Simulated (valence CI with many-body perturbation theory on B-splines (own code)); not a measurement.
## Bk⁶⁶⁺: electric-dipole lines

Computed by relativistic CI+MBPT: three valence electrons over a frozen Dirac-Fock core [Ar] 3d10, a basis of 11 s, 11 p, 9 d, 7 f, 5 g, 2 h, 1 i functions for each j, with the one-electron correlation potential Σ1, the two-electron term Σ2, the three-electron term Σ3, Breit, model QED; selected CI, second order for the rest (own B-spline code, finite nucleus).

No measured spectrum was set against this ion. As an estimate, large intervals hold to a few tenths of a per cent, small ones and those within an open d or f shell to about a per cent.

Lines 201 to 250 of 281 in falling wavelength, among levels below 1539.9 eV, chosen from the strongest by gf and those to the six lowest levels. Wavelengths and rates use the calculated energies. Electric multipoles are in the length gauge, E1 and E2 with the static RPA response of the core. Weak lines are less certain than strong ones. Lines between different terms over intervals too small for the method are left out, as are lines whose strength nearly cancels. The highest levels of a list are the least certain.

Levels are named by their leading jj configuration (3d3/2^4 stands for four electrons in 3d with j = 3/2), which in mixed levels can hold well under half, so a name can repeat and another be missing. Letters in brackets count levels of one name in rising energy.

| λ vac (Å) | Upper | Lower | A (s⁻¹) | log gf | Branch % |
| --- | --- | --- | --- | --- | --- |
| 18.61 | (4p1/2 4p3/2 4d3/2) J=3/2 [b] | (4p1/2^2 4p3/2) J=3/2 | 1.03e+13 | 0.33 | 76.6 |
| 18.56 | (4p1/2 4p3/2 4d3/2) J=5/2 [b] | (4p1/2^2 4p3/2) J=3/2 | 6.62e+12 | 0.31 | 52.2 |
| 18.55 | (4s 4d3/2^2) J=3/2 | (4s 4p1/2 4d3/2) J=5/2 | 5.93e+11 | -0.91 | 4.0 |
| 18.55 | (4s 4p1/2 4d3/2) J=1/2 | (4s 4p1/2^2) J=1/2 | 9.41e+12 | -0.01 | 98.9 |
| 18.55 | (4s 4d3/2^2) J=1/2 | (4s 4p1/2 4d3/2) J=1/2 | 6.03e+12 | -0.21 | 37.8 |
| 18.54 | (4p1/2 4p3/2 4d3/2) J=1/2 [b] | (4p1/2^2 4p3/2) J=3/2 | 8.14e+12 | -0.08 | 68.5 |
| 18.49 | (4s^2 4d3/2) J=3/2 | (4s^2 4p1/2) J=1/2 | 1.01e+13 | 0.32 | 99.7 |
| 18.49 | (4s 4p3/2 4d3/2) J=3/2 [a] | (4s 4p1/2 4p3/2) J=3/2 [a] | 6.09e+12 | 0.10 | 79.4 |
| 18.48 | (4s 4p3/2 4d3/2) J=1/2 [a] | (4s 4p1/2 4p3/2) J=3/2 [a] | 6.53e+12 | -0.17 | 95.2 |
| 18.48 | (4s 4p3/2 4d3/2) J=1/2 [b] | (4s 4p1/2 4p3/2) J=1/2 | 7.58e+12 | -0.11 | 46.9 |
| 18.47 | (4s 4p3/2 4d3/2) J=5/2 [a] | (4s 4p1/2 4p3/2) J=3/2 [a] | 3.25e+12 | 0.00 | 36.6 |
| 18.45 | (4s 4p1/2 4d3/2) J=3/2 [b] | (4s 4p1/2^2) J=1/2 | 1.12e+13 | 0.36 | 99.2 |
| 18.45 | (4s 4p3/2 4d3/2) J=5/2 [b] | (4s 4p1/2 4p3/2) J=3/2 [b] | 5.62e+12 | 0.24 | 34.8 |
| 18.41 | (4s 4p3/2 4d3/2) J=1/2 [b] | (4s 4p1/2 4p3/2) J=3/2 [b] | 5.23e+11 | -1.27 | 3.2 |
| 18.31 | (4s 4d3/2^2) J=5/2 | (4s 4p1/2 4d3/2) J=5/2 | 5.54e+12 | 0.22 | 39.6 |
| 18.22 | (4s 4d3/2^2) J=3/2 | (4s 4p1/2 4d3/2) J=3/2 [a] | 7.11e+12 | 0.15 | 47.8 |
| 18.20 | (4p1/2 4p3/2 4d5/2) J=5/2 [a] | (4s 4p1/2 4d3/2) J=5/2 | 1.72e+12 | -0.29 | 22.5 |
| 18.19 | (4s 4p3/2 4d3/2) J=3/2 [b] | (4s 4p1/2 4p3/2) J=5/2 | 2.28e+10 | -2.34 | 0.2 |
| 17.99 | (4s 4p3/2 4d3/2) J=5/2 [b] | (4s 4p1/2 4p3/2) J=5/2 | 2.55e+11 | -1.13 | 1.6 |
| 17.84 | (4s 4p3/2 4d3/2) J=3/2 [b] | (4s 4p1/2 4p3/2) J=3/2 [a] | 7.71e+10 | -1.83 | 0.6 |
| 17.66 | (4s 4p3/2 4d3/2) J=5/2 [b] | (4s 4p1/2 4p3/2) J=3/2 [a] | 2.99e+09 | -3.08 | 0.0 |
| 17.62 | (4s 4p3/2 4d3/2) J=1/2 [b] | (4s 4p1/2 4p3/2) J=3/2 [a] | 1.15e+08 | -4.97 | 0.0 |
| 17.12 | (4s 4p1/2 4f5/2) J=5/2 [a] | (4s^2 4p3/2) J=3/2 | 3.20e+08 | -4.07 | 0.0 |
| 17.08 | (4s 4p3/2 4d5/2) J=5/2 [a] | (4s 4p1/2 4p3/2) J=3/2 [b] | 3.47e+10 | -2.04 | 1.7 |
| 16.87 | (4s 4p3/2 4d5/2) J=3/2 [a] | (4s 4p1/2 4p3/2) J=3/2 [b] | 1.20e+11 | -1.69 | 6.1 |
| 16.82 | (4p1/2^2 4f5/2) J=5/2 | (4s 4p1/2 4p3/2) J=3/2 [b] | 4.22e+09 | -2.97 | 0.4 |
| 16.73 | (4s 4p1/2 4f5/2) J=5/2 [b] | (4s^2 4p3/2) J=3/2 | 2.72e+09 | -3.17 | 0.3 |
| 16.71 | (4s 4p1/2 4f5/2) J=3/2 | (4s^2 4p3/2) J=3/2 | 1.20e+10 | -2.70 | 1.2 |
| 16.69 | (4s 4p3/2 4d5/2) J=5/2 [a] | (4s 4p1/2 4p3/2) J=5/2 | 7.55e+10 | -1.72 | 3.6 |
| 16.53 | (4s 4p3/2 4d5/2) J=7/2 [a] | (4s 4p1/2 4p3/2) J=5/2 | 2.42e+11 | -1.10 | 12.6 |
| 16.50 | (4s 4p3/2 4d5/2) J=1/2 | (4s 4p1/2 4p3/2) J=3/2 [b] | 1.50e+11 | -1.91 | 8.7 |
| 16.49 | (4s 4p3/2 4d5/2) J=3/2 [a] | (4s 4p1/2 4p3/2) J=5/2 | 1.82e+09 | -3.53 | 0.1 |
| 16.44 | (4s 4p1/2 4d5/2) J=3/2 | (4s 4p1/2^2) J=1/2 | 4.07e+11 | -1.18 | 25.3 |
| 16.44 | (4p1/2^2 4f5/2) J=5/2 | (4s 4p1/2 4p3/2) J=5/2 | 4.43e+09 | -2.97 | 0.4 |
| 16.41 | (4s 4p3/2 4d5/2) J=5/2 [a] | (4s 4p1/2 4p3/2) J=3/2 [a] | 6.03e+08 | -3.84 | 0.0 |
| 16.37 | (4s 4p3/2 4d5/2) J=3/2 [b] | (4s 4p1/2 4p3/2) J=3/2 [b] | 1.77e+08 | -4.55 | 0.0 |
| 16.27 | (4s 4p3/2 4d5/2) J=5/2 [b] | (4s 4p1/2 4p3/2) J=3/2 [b] | 5.61e+10 | -1.87 | 0.7 |
| 16.27 | (4s 4p3/2 4d5/2) J=7/2 [b] | (4s 4p1/2 4p3/2) J=5/2 | 2.02e+10 | -2.19 | 0.3 |
| 16.21 | (4s 4p3/2 4d5/2) J=3/2 [a] | (4s 4p1/2 4p3/2) J=3/2 [a] | 5.01e+10 | -2.10 | 2.5 |
| 16.16 | (4p1/2^2 4f5/2) J=5/2 | (4s 4p1/2 4p3/2) J=3/2 [a] | 5.32e+07 | -4.90 | 0.0 |
| 16.10 | (4s 4p1/2 4f7/2) J=5/2 | (4s^2 4p3/2) J=3/2 | 3.87e+08 | -4.04 | 0.1 |
| 16.02 | (4s 4p3/2 4d5/2) J=3/2 [b] | (4s 4p1/2 4p3/2) J=5/2 | 4.03e+10 | -2.21 | 0.5 |
| 15.92 | (4s 4p3/2 4d5/2) J=5/2 [b] | (4s 4p1/2 4p3/2) J=5/2 | 4.76e+10 | -1.96 | 0.6 |
| 15.87 | (4s 4p3/2 4d5/2) J=1/2 | (4s 4p1/2 4p3/2) J=3/2 [a] | 4.33e+09 | -3.49 | 0.3 |
| 15.83 | (4p1/2^2 4f7/2) J=7/2 | (4s 4p1/2 4p3/2) J=5/2 | 9.77e+08 | -3.53 | 0.2 |
| 15.75 | (4s 4p3/2 4d5/2) J=3/2 [b] | (4s 4p1/2 4p3/2) J=3/2 [a] | 8.44e+09 | -2.90 | 0.1 |
| 15.66 | (4s 4p3/2 4d5/2) J=5/2 [b] | (4s 4p1/2 4p3/2) J=3/2 [a] | 3.65e+10 | -2.09 | 0.5 |
| 12.76 | (4p1/2 4p3/2 4d3/2) J=5/2 [a] | (4s^2 4p3/2) J=3/2 | 1.23e+08 | -4.75 | 0.0 |
| 12.71 | (4p1/2 4p3/2 4d3/2) J=3/2 [a] | (4s^2 4p3/2) J=3/2 | 1.33e+08 | -4.89 | 0.0 |
| 12.70 | (4p1/2 4p3/2 4d3/2) J=1/2 [a] | (4s^2 4p3/2) J=3/2 | 1.25e+07 | -6.22 | 0.0 |

Cost: the run behind this needed 2.1 min (wall time) on one thread of Arm Neoverse V1. The host was shared, so the time is rough.
